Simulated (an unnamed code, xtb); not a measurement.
PBE against PBE0 for [Al(OH2)6]3+, multiplicity 1. Each level is taken at its own relaxed geometries (xtb for GFN2-xTB; the unnamed code for the rest; where no basis is named, def2-SVP; DFT functionals carry a dispersion term only where D3 is named).

The structure compared is the lowest at PBE0 among those that both levels reach and that pass the checks made (modes over 15 cm⁻¹, clear bonding, no singlet with degenerate open orbitals and, where defined, T1 under 0.022 for singlets or 0.03 for open shells and <S²> within 0.1 of the pure value). Its geometry at PBE0:

```xyz
19

Al     0.0000     0.0000     0.0000
O      0.1530    -0.0384    -1.9213
H     -0.5082     0.2808    -2.5665
H      0.9068    -0.3810    -2.4406
O     -0.1530     0.0384     1.9213
H     -0.9068     0.3811     2.4406
H      0.5081    -0.2811     2.5664
O     -0.8146    -1.7469    -0.0300
H     -0.9995    -2.2918    -0.8201
H     -1.1235    -2.2608     0.7419
O      1.7405    -0.8142     0.1549
H      2.5990    -0.3509     0.2144
H      1.9368    -1.7711     0.1893
O     -1.7405     0.8143    -0.1548
H     -2.5991     0.3509    -0.2136
H     -1.9367     1.7711    -0.1898
O      0.8146     1.7469     0.0300
H      1.1239     2.2606    -0.7419
H      0.9991     2.2919     0.8201
```
Charge +3, spin multiplicity 1.

| quantity | GFN2-xTB | PBE | PBE0 | PBE − PBE0 |
|---|---|---|---|---|
| mean O–Al bond (Å) | 1.895 | 1.943 | 1.928 | +0.016 |
| mean O–H bond (Å) | 0.971 | 0.987 | 0.977 | +0.010 |
| highest mode (cm⁻¹) | 3483 | 3622 | 3757 | -135 |
| harmonic zero-point energy (kcal/mol) | 89.16 | 95.03 | 98.61 | -3.58 |

The ab initio and DFT runs are restricted. PBE started from a stationary point reached with GFN2-xTB; PBE0 started from a stationary point reached with GFN2-xTB. Only some starts were tried; other isomers or loose complexes may lie lower. Modes are matched by rank, not by symmetry. 

PBE0 is itself an approximate functional, so these are differences between two approximations. Differences are taken before rounding.
Bonds are judged by distance (1.2 times the sum of covalent radii, 1.32 for bridging hydrogen, 1.5 where pieces are held stiffly; atoms across a flat four-ring of two O, N, S or halogen bridges, and doubly bridged s-block atoms, are not joined).
